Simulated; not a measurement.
The structure below was handed to an optimiser as a first guess. [BFH]+ (intended: bonds B1–F2, B1–H3), bond B1-F2 stretched by 0.5 A.

```xyz
3

B     -0.1746    -0.0037    -0.0019
F      1.5223     0.0336     0.0169
H     -1.3477    -0.0300    -0.0150
```
Charge +1, spin multiplicity 1.

The numbers are results of PBE/def2-TZVP, restricted, not measurements.

After 7 energy evaluations the energy has fallen by 76.4 kcal/mol and the intended bonds are there. Against the start: Newly counted as bonds: B1–F2 (1.70 → 1.22 Å). The end point (C∞v): minimum.

Final geometry:
```xyz
3

B     -0.0120    -0.0003    -0.0001
F      1.2107     0.0268     0.0135
H     -1.1987    -0.0266    -0.0133
```

Bonds are judged by distance (1.2 times the sum of covalent radii, 1.32 for bridging hydrogen, 1.5 where pieces are held stiffly; atoms across a flat four-ring of two O, N, S or halogen bridges, and doubly bridged s-block atoms, are not joined).

The first relaxation and Hessian took very roughly 7 core-seconds.
